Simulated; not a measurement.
Consider the formal exchange of groups at the Se–C bond: `C=C(C)[SeH]` + `C[SiH]1CO1` → `C[Si]1([SeH])CO1` + `C=CC`.

Program: an electronic-structure code. Geometries: PBE0-D4/def2-TZVP. ΔE: electronic, gas phase. CBS: MP2 limit from def2 TZ/QZ plus the TZ coupled-cluster correction, frozen cores. Functionals use def2-TZVPP. B3LYP here is the variant with VWN-RPA as its local correlation; programs differ in this. For Se outer-core shells are correlated without core-valence functions, which leaves a few kJ/mol of doubt a bond. Scalar relativity is left out up to krypton. One conformer a species, not always the lowest.

(1) Is it downhill or uphill in electronic energy at CCSD(T)/CBS, and by how much? (An estimate is asked.)

(2) What do these levels give: PBE0-D4, B3LYP-D4, ωB97X-V, PBE, HF/CBS(def2), CCSD/CBS(def2)? (Best estimate.)

Largest T1 diagnostic among the species: 0.013.

Results:

(1) The program gave: Downhill: ΔE = -109.9 kJ/mol.

(2) The program gave: PBE0-D4 -110.4, B3LYP-D4 -107.4, ωB97X-V -107.5, PBE -105.3, HF/CBS(def2) -114.9, CCSD/CBS(def2) -111.5 kJ/mol.

In def2-TZVPP, CCSD(T) changes the Hartree–Fock value by +10.2 kJ/mol (the triples alone add +1.6 kJ/mol) and MP2 changes it by +10.5 kJ/mol. From PBE to PBE0 (25 % exact exchange), in def2-TZVPP and without D4, ΔE moves by −4.5 kJ/mol.

Wall times of runs on species here (9 to 11 atoms): PBE0-D4/def2-TZVPP single point (4 runs), 1.2 to 16 s each; CCSD(T)/def2-TZVPP single point (4 runs), 11 s to 7 min each. They ran on 2 to 4 threads of Arm Neoverse V2 or Intel Xeon at 2.5 GHz (where recorded). Some hosts were shared, so the times are rough. The program was a development build.
